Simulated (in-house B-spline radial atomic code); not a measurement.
Successive ionisation energies of plutonium; each step leads to the configuration of the next row (after the last: [Kr] 4d2). NIST's values go from ground level to ground level; the uncertainty of those that are theory runs from under 0.1 % in few-electron ions to several per cent in heavy many-electron ones. Computed with a B-spline radial code for spherical atoms: non-relativistic Hartree-Fock, average of the configuration, point nuclei.

This level leaves out relativity, spin-orbit splitting included, which matters for heavy ions.

```csv
ion,configuration,ionisation energy (eV),tabulated value (eV),tabulated kind,computed minus tabulated (eV),highest orbital,largest mean radius (bohr)
Pu41+,[Kr] 4d10 4f7,1954.0,1890,tabulated theory,64,4f,0.33889
Pu42+,[Kr] 4d10 4f6,2028.3,1990,tabulated theory,38,4f,0.33737
Pu43+,[Kr] 4d10 4f5,2103.5,2070,tabulated theory,34,4f,0.33586
Pu44+,[Kr] 4d10 4f4,?,?,tabulated theory,?,?,?
Pu45+,[Kr] 4d10 4f3,2257.1,2230,tabulated theory,27,4f,0.33283
Pu46+,[Kr] 4d10 4f2,2335.3,2310,tabulated theory,25,4f,0.33133
Pu47+,[Kr] 4d10 4f1,2414.6,2390,tabulated theory,25,4f,0.32982
Pu48+,[Kr] 4d10,?,?,tabulated theory,?,?,?
Pu49+,[Kr] 4d9,?,?,tabulated theory,?,?,?
Pu50+,[Kr] 4d8,2934.3,2918,tabulated theory,16,4d,0.32584
Pu51+,[Kr] 4d7,3008.3,2997,tabulated theory,11,4d,0.32461
Pu52+,[Kr] 4d6,3082.9,3072,tabulated theory,11,4d,0.32339
Pu53+,[Kr] 4d5,3158.1,3146,tabulated theory,12,4d,0.32218
Pu54+,[Kr] 4d4,3233.9,3290,tabulated theory,-56,4d,0.32097
Pu55+,[Kr] 4d3,3310.3,3366,tabulated theory,-56,4d,0.31978
```

Q: Fill in the row of Pu44+.

A: ionisation energy (eV): 2179.8; tabulated value (eV): 2150; computed minus tabulated (eV): 30; highest orbital: 4f; largest mean radius (bohr): 0.33435.

Q: Fill in the row of Pu48+.

A: ionisation energy (eV): 2788.0; tabulated value (eV): 2774; computed minus tabulated (eV): 14; highest orbital: 4d; largest mean radius (bohr): 0.32832.

Q: Fill in the row of Pu49+.

A: ionisation energy (eV): 2860.9; tabulated value (eV): 2844; computed minus tabulated (eV): 17; highest orbital: 4d; largest mean radius (bohr): 0.32708.

Time and hardware: 16 timed runs behind this took 0.04 to 0.18 s of wall time each (median 0.07 s), on one thread (processor not recorded).
